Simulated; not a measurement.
All-electron atom: Md XXVIII in [Xe] 4f14 5d6. All-electron calculation, scalar-relativistic Kohn-Sham, exchange-only LDA, spin-polarised, spherical densities, point nucleus; open shells are filled with parallel spins first (spin-orbit coupling, left out, can overturn this in heavy ions). Program: a radial shooting solver on a logarithmic mesh with Libxc functionals.

Unscreened Slater integrals over Kohn-Sham orbitals (eV). They are taken over the spin-up orbitals.

\begin{tabular}{lr}
integral & value \\ \hline
F0(5d,5d) & 37.669 \\
F2(5d,5d) & 20.001 \\
F4(5d,5d) & 13.849 \\
F0(5d,5p) & 39.192 \\
F2(5d,5p) & 20.745 \\
G1(5d,5p) & 26.138 \\
G3(5d,5p) & 16.677 \\
F0(5d,5s) & 40.830 \\
G2(5d,5s) & 18.670 \\
F0(5p,5p) & 41.009 \\
F2(5p,5p) & 22.087 \\
F0(5p,5s) & 42.995 \\
G1(5p,5s) & 28.079 \\
F0(5s,5s) & 45.481 \\
\end{tabular}

Derived for the open shells (J is the average intra-shell exchange parameter used in DFT+U). 5d: Racah B = F2/49 - 5 F4/441 = 0.2512 eV, C = 35 F4/441 = 1.099 eV, C/B = 4.38, F4/F2 = 0.692, J = (F2 + F4)/14 = 2.418 eV.

Time and hardware: the run behind this took 0.28 s on one thread (processor not recorded).
